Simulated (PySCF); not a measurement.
Constitutional and geometric isomers with formula CH6B2O. Gas-phase values, no solvent. One relaxed conformer stands for each flexible species; it need not be the lowest. Strings in code marks are SMILES.

Method: PySCF 2.14.0 with M06-2X/def2-TZVP // B3LYP-D3(BJ)/def2-TZVP. All candidates: neutral, multiplicity 1. Delta-SCF ions had no search for a lower state. Excitations are Tamm–Dancoff values on a coarser integration grid. The basis has no diffuse functions, so Rydberg states are missing or too high.

| Item | Result |
|---|---|
| S1 excitation (TDA) | 6.07 eV |
| vertical ionisation energy (Delta-SCF) | 11.11 eV |
| HOMO | -9.93 eV |

Q: Name which member has these values.
A) `CBBO` (C–B–B–O torsion -95°, B–B–O–H torsion 0°)
B) `BCOB`
C) `BBOC`
D) `BOBC`

A: D, `BOBC`. The others give `BBOC`: 4.25 eV, 10.25 eV, -9.01 eV; `CBBO` (C–B–B–O torsion -95°, B–B–O–H torsion 0°): 4.37 eV, 10.02 eV, -8.77 eV; `BCOB`: 5.64 eV, 11.15 eV, -9.96 eV
